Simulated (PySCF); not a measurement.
Computed structure and properties of Eu(OCH3)3

System: Eu(OCH3)3 (singlet in the valence; each metal's 4f electrons, 6 of them, lie in its core potential, out of spins and levels); start: template (C3h). Method: PySCF 2.14.0, RKS r2SCAN, Eu lcecp-1-SVP with ECP52, O def2-SVP, C def2-SVP, H def2-SVP; non-relativistic Hamiltonian with scalar-relativistic core potentials where named; density fitting; no spin-orbit coupling.

Input of the relaxation:

```python
mol = gto.M(atom='''
Eu     0.00000    -0.00000     0.00000
O      2.08738    -0.00000     0.00000
C      3.49738    -0.00000     0.00000
H      3.86068     0.51384    -0.89000
H      3.86068     0.51384     0.89000
H      3.86069    -1.02766     0.00000
O     -1.04369     1.80772     0.00000
C     -1.74869     3.02882     0.00000
H     -2.37533     3.08652    -0.89000
H     -2.37533     3.08652     0.89000
H     -1.04036     3.85729     0.00000
O     -1.04369    -1.80772     0.00000
C     -1.74869    -3.02882     0.00000
H     -1.48534    -3.60036    -0.89000
H     -1.48534    -3.60036     0.89000
H     -2.82033    -2.82963     0.00000''',
    basis={'Eu': 'lcecp-1-SVP', 'O': 'def2-SVP', 'C': 'def2-SVP', 'H': 'def2-SVP'},
    ecp={'Eu': 'lcecp-1-SVP'},
    charge=0, spin=0)
mf = dft.RKS(mol, xc='R2SCAN')
mf.grids.atom_grid = (50, 194)  # f atoms: unpruned, at least (60, 302)
mf = mf.density_fit()  # fitting sets: Eu AutoAux, O def2-universal-JKFIT, C def2-universal-JKFIT, H def2-universal-JKFIT
mf.conv_tol = 1e-08; mf.max_cycle = 55
mf.kernel(dm0)  # dm0: converged density of the start geometry
# quasi-Newton relaxation in Cartesian coordinates to a largest gradient under 0.00045 Eh/bohr, steps kept in the point group
```

Run from Python with OMP_NUM_THREADS=4; the lines above give its settings. Where DIIS fails, smearing, a level shift and second-order steps follow.
It took 40 s on 4 threads of Arm Neoverse V2 (shared host), from the converged density of the start.

Course of the relaxation:

```csv
step,energy above end (eV),largest force component within the symmetry (eV/Å)
0,0.1180,1.601
1,0.0090,0.403
2,0.0000,0.052
3,-0.0001,0.018
4,0.0000,0.005
```

Relaxed geometry (C3h):

```xyz
16

Eu    0.0000    0.0000    0.0000
O     2.1021    0.0031    0.0000
C     3.4881   -0.0014    0.0000
H     3.9024    0.5149   -0.8898
H     3.9024    0.5149    0.8898
H     3.9027   -1.0303    0.0000
O    -1.0537    1.8189    0.0000
C    -1.7429    3.0215    0.0000
H    -2.3971    3.1221   -0.8898
H    -2.3971    3.1221    0.8898
H    -1.0591    3.8950    0.0000
O    -1.0484   -1.8220    0.0000
C    -1.7453   -3.0201    0.0000
H    -1.5053   -3.6371   -0.8898
H    -1.5053   -3.6371    0.8898
H    -2.8436   -2.8647    0.0000
```

```tsv
contact	Å
Eu1–O2 (OCH3)	2.102
Eu1–O7 (OCH3)	2.102
Eu1–O12 (OCH3)	2.102
```

On the finer grid (75, 302):

```yaml
HOMO: -5.69 eV
LUMO: -1.76 eV
Dipole_about_the_centre_of_mass: 0.00 D
Set_of_Mulliken_populations_of_Eu1_outside_the_core_potential: s 2.12, p 6.27, d 1.31, f 0.09
D3_BJ_dispersion_energy_not_in_the_energies: -0.075 eV
```

```tsv
atom	Mulliken (e)	Löwdin (e)	spin (e)
Eu1	1.21	0.78	0.00
O2	-0.61	-0.34	0.00
C3	0.18	0.06	0.00
H4	0.01	0.01	0.00
H5	0.01	0.01	0.00
H6	0.01	0.01	0.00
O7	-0.61	-0.34	0.00
C8	0.18	0.06	0.00
H9	0.01	0.01	0.00
H10	0.01	0.01	0.00
H11	0.01	0.01	0.00
O12	-0.61	-0.34	0.00
C13	0.18	0.06	0.00
H14	0.01	0.01	0.00
H15	0.01	0.01	0.00
H16	0.01	0.01	0.00
```

The 4f levels lie in the core potential and are missing. Their spin isn't counted.

No frequency check is given for this geometry.

Taking off one OCH3 (charge -1, singlet; the rest: singlet) in vacuum, both parts rigid, costs 9.77 eV; the small basis without counterpoise inflates it. Most of it is the attraction of opposite charges; other ways to part are cheaper, and one spin state was tried for the rest.

Rigid scan of OCH3 along the line from its metal:

```
distance to O2 (Å)  energy (eV)
              1.80        1.269
              1.90        0.481
              2.00        0.102
              2.10        0.000
              2.20        0.083
              2.30        0.282
              2.50        0.865
              2.80        1.860
              3.20        3.049
```

One start shape was tried, so this needn't be the lowest isomer.

An lcecp potential fixes the number of 4f electrons, so in runs with it no electron can move into or out of that shell.
